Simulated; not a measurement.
Neutral titanium, 22 electrons, occupied as [Ne] 3s2 3p5.75 3d2 4s2 4p0.25 (fractional occupations, a model configuration). Method: non-relativistic Kohn-Sham, PBEsol, spin-polarised, spherical densities, point nucleus; open shells are filled with parallel spins first; computed with a radial shooting solver on a logarithmic mesh with Libxc functionals.

Unscreened Slater integrals over Kohn-Sham orbitals (hartree). They are taken over the spin-up orbitals.

F0(4p,4p): 0.20129
F2(4p,4p): 0.10367
F0(4p,4s): 0.22706
G1(4p,4s): 0.14123
F0(4p,3d): 0.26118
F2(4p,3d): 0.058402
G1(4p,3d): 0.029467
G3(4p,3d): 0.022562
F0(4p,3p): 0.26723
F2(4p,3p): 0.041258
G0(4p,3p): 0.0096038
G2(4p,3p): 0.010938
F0(4s,4s): 0.26741
F0(4s,3d): 0.33359
G2(4s,3d): 0.050868
F0(4s,3p): 0.34552
G1(4s,3p): 0.020694
F0(3d,3d): 0.63190
F2(3d,3d): 0.28579
F4(3d,3d): 0.17661
F0(3d,3p): 0.71761
F2(3d,3p): 0.33244
G1(3d,3p): 0.41383
G3(3d,3p): 0.24806
F0(3p,3p): 0.83580
F2(3p,3p): 0.41906

Derived for the open shells (J is the average intra-shell exchange parameter used in DFT+U). 3p: J = F2/5 = 0.08381 hartree. 3d: Racah B = F2/49 - 5 F4/441 = 0.003830 hartree, C = 35 F4/441 = 0.01402 hartree, C/B = 3.66, F4/F2 = 0.618, J = (F2 + F4)/14 = 0.03303 hartree. 4p: J = F2/5 = 0.02073 hartree.

Cost: the run behind this took 0.16 s of wall time on one thread of Intel Xeon Platinum 8488C. The host was shared with other jobs, which can slow a run.
